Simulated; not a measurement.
Relaxation of `c1ccc(-c2ccc(-c3cccnc3)nc2)nc1` with RKS PBE-D4/def2-SVP.

```sh
$ dft run in.yaml --threads 2 --pin off --events-out ev --progress --plain --max-ram 32768MiB --backend cuda --devices 0, --max-vram 18GiB
```

```yaml
crystal:
  periodic: [false, false, false]
  atoms:
    - {symbol: C, position_ang: [-5.451780, 0.024100, 0.319620]}
    - {symbol: C, position_ang: [-4.916820, 0.813300, -0.685750]}
    - {symbol: C, position_ang: [-3.543320, 0.866000, -0.841730]}
    - {symbol: C, position_ang: [-2.732490, 0.121910, 0.020670]}
    - {symbol: C, position_ang: [-1.268640, 0.115840, -0.066080]}
    - {symbol: C, position_ang: [-0.547990, 0.845860, -1.010520]}
    - {symbol: C, position_ang: [0.830910, 0.781490, -1.020440]}
    - {symbol: C, position_ang: [1.486980, -0.014130, -0.078330]}
    - {symbol: C, position_ang: [2.947850, -0.137650, -0.016910]}
    - {symbol: C, position_ang: [3.537570, -0.956700, 0.950200]}
    - {symbol: C, position_ang: [4.914230, -1.066720, 1.000020]}
    - {symbol: C, position_ang: [5.666910, -0.353980, 0.077350]}
    - {symbol: N, position_ang: [5.126500, 0.425980, -0.843550]}
    - {symbol: C, position_ang: [3.812310, 0.528460, -0.889160]}
    - {symbol: N, position_ang: [0.797220, -0.713370, 0.827500]}
    - {symbol: C, position_ang: [-0.513460, -0.650210, 0.831820]}
    - {symbol: N, position_ang: [-3.259790, -0.634230, 0.984680]}
    - {symbol: C, position_ang: [-4.567490, -0.678350, 1.126410]}
    - {symbol: H, position_ang: [-6.517610, -0.042280, 0.473080]}
    - {symbol: H, position_ang: [-5.561090, 1.382680, -1.341010]}
    - {symbol: H, position_ang: [-3.119550, 1.478080, -1.621660]}
    - {symbol: H, position_ang: [-1.047870, 1.464290, -1.740610]}
    - {symbol: H, position_ang: [1.383770, 1.345430, -1.754040]}
    - {symbol: H, position_ang: [2.899980, -1.487030, 1.640580]}
    - {symbol: H, position_ang: [5.395450, -1.690620, 1.737340]}
    - {symbol: H, position_ang: [6.747920, -0.403220, 0.071450]}
    - {symbol: H, position_ang: [3.443060, 1.182860, -1.666870]}
    - {symbol: H, position_ang: [-1.017570, -1.236810, 1.587020]}
    - {symbol: H, position_ang: [-4.925200, -1.310960, 1.928930]}
basis:
  gaussian: {orbitals: def2-SVP}
hamiltonian: {xc: pbe, dispersion: d4}
scf: {lower_state_search: "off"}
output: {orbitals: {seedname: orbitals}}
relax: {f_tol: 0.03, max_steps: 70}
```

Hardware: 2 threads of AMD EPYC 7R13 on a shared host and a share (18 GiB) of an NVIDIA H100 80GB HBM3. Wall time 15 s.

Positions (Å) and forces (eV/Å) at steps 1, 2, 4 of 4:

```xyz
29
step=1 energy=-20165.3704 eV
C    -5.452    0.024    0.320   -0.162    0.028   -0.011
C    -4.917    0.813   -0.686   -0.081    0.068   -0.080
C    -3.543    0.866   -0.842    0.049    0.050   -0.059
C    -2.732    0.122    0.021    0.313    0.061   -0.105
C    -1.269    0.116   -0.066   -0.211    0.098   -0.091
C    -0.548    0.846   -1.011   -0.019   -0.022    0.014
C     0.831    0.781   -1.020    0.054    0.053   -0.060
C     1.487   -0.014   -0.078    0.302    0.026   -0.060
C     2.948   -0.138   -0.017   -0.226   -0.013    0.006
C     3.538   -0.957    0.950    0.022   -0.015    0.029
C     4.914   -1.067    1.000    0.001   -0.062    0.068
C     5.667   -0.354    0.077    0.188   -0.088    0.120
N     5.127    0.426   -0.844    0.688    0.559   -0.752
C     3.812    0.528   -0.889   -0.188    0.030    0.000
N     0.797   -0.713    0.828    0.656   -0.431    0.500
C    -0.513   -0.650    0.832   -0.285   -0.055    0.076
N    -3.260   -0.634    0.985    0.625   -0.456    0.531
C    -4.567   -0.678    1.126   -0.256   -0.110    0.138
H    -6.518   -0.042    0.473   -0.747   -0.064    0.128
H    -5.561    1.383   -1.341   -0.419    0.373   -0.435
H    -3.120    1.478   -1.622    0.326    0.416   -0.532
H    -1.048    1.464   -1.741   -0.357    0.411   -0.487
H     1.384    1.345   -1.754    0.395    0.387   -0.499
H     2.900   -1.487    1.641   -0.488   -0.332    0.440
H     5.395   -1.691    1.737    0.345   -0.450    0.527
H     6.748   -0.403    0.071    0.830   -0.124    0.098
H     3.443    1.183   -1.667   -0.442    0.474   -0.555
H    -1.018   -1.237    1.587   -0.515   -0.360    0.476
H    -4.925   -1.311    1.929   -0.396   -0.448    0.577
29
step=2 energy=-20165.6046 eV
C    -5.503    0.029    0.318   -0.050    0.012   -0.020
C    -4.954    0.822   -0.693   -0.018    0.023   -0.029
C    -3.568    0.870   -0.844   -0.016    0.023   -0.030
C    -2.756    0.118    0.029    0.025    0.029   -0.031
C    -1.280    0.114   -0.061   -0.055    0.014   -0.024
C    -0.551    0.847   -1.013    0.013    0.009   -0.004
C     0.840    0.785   -1.024   -0.015    0.027   -0.037
C     1.504   -0.017   -0.076    0.026    0.020   -0.020
C     2.977   -0.139   -0.019   -0.063    0.001    0.016
C     3.574   -0.962    0.955    0.031   -0.038    0.037
C     4.962   -1.072    1.003    0.000   -0.013    0.022
C     5.722   -0.351    0.073    0.005   -0.026    0.014
N     5.175    0.435   -0.859    0.213    0.207   -0.252
C     3.846    0.536   -0.899    0.001   -0.019    0.006
N     0.807   -0.722    0.837    0.209   -0.155    0.171
C    -0.518   -0.659    0.843   -0.014   -0.020    0.032
N    -3.296   -0.643    1.000    0.218   -0.165    0.185
C    -4.619   -0.684    1.137   -0.034   -0.014    0.028
H    -6.585   -0.036    0.469   -0.195   -0.018    0.036
H    -5.601    1.399   -1.363   -0.106    0.100   -0.113
H    -3.130    1.488   -1.632    0.089    0.105   -0.135
H    -1.059    1.473   -1.754   -0.095    0.109   -0.128
H     1.400    1.358   -1.767    0.098    0.102   -0.133
H     2.925   -1.498    1.653   -0.148   -0.080    0.106
H     5.451   -1.706    1.750    0.093   -0.115    0.138
H     6.820   -0.409    0.073    0.209   -0.042    0.043
H     3.456    1.197   -1.686   -0.134    0.114   -0.129
H    -1.041   -1.250    1.605   -0.168   -0.083    0.113
H    -4.997   -1.323    1.948   -0.120   -0.106    0.137
29
step=4 energy=-20165.6254 eV
C    -5.520    0.032    0.314    0.001   -0.006   -0.005
C    -4.965    0.826   -0.699   -0.003    0.001   -0.004
C    -3.574    0.871   -0.844   -0.001   -0.003    0.002
C    -2.764    0.114    0.034   -0.014    0.010   -0.004
C    -1.282    0.111   -0.057    0.002   -0.009   -0.002
C    -0.553    0.847   -1.012   -0.002    0.008    0.002
C     0.842    0.785   -1.024    0.002   -0.006    0.000
C     1.508   -0.021   -0.072   -0.012    0.012   -0.006
C     2.987   -0.141   -0.017    0.004    0.012    0.004
C     3.589   -0.965    0.958    0.004   -0.013    0.007
C     4.981   -1.072    1.002    0.000    0.009    0.002
C     5.740   -0.347    0.067   -0.016   -0.021   -0.015
N     5.192    0.443   -0.870    0.010    0.021   -0.002
C     3.856    0.539   -0.903    0.003   -0.023   -0.001
N     0.813   -0.729    0.846    0.002   -0.009    0.004
C    -0.518   -0.664    0.850    0.014    0.005   -0.001
N    -3.308   -0.649    1.009    0.007   -0.014    0.008
C    -4.637   -0.686    1.139    0.005    0.018   -0.001
H    -6.608   -0.033    0.464    0.005   -0.002    0.004
H    -5.611    1.408   -1.375    0.003    0.000    0.004
H    -3.128    1.490   -1.635    0.002   -0.004    0.004
H    -1.065    1.476   -1.755    0.002   -0.003    0.002
H     1.404    1.362   -1.771   -0.002   -0.003    0.004
H     2.933   -1.503    1.659   -0.003    0.004   -0.006
H     5.477   -1.709    1.750    0.003    0.006   -0.004
H     6.844   -0.410    0.070   -0.004    0.003    0.009
H     3.450    1.199   -1.690   -0.002   -0.001    0.008
H    -1.055   -1.254    1.612   -0.007    0.005   -0.006
H    -5.029   -1.324    1.951   -0.003    0.001   -0.007
```
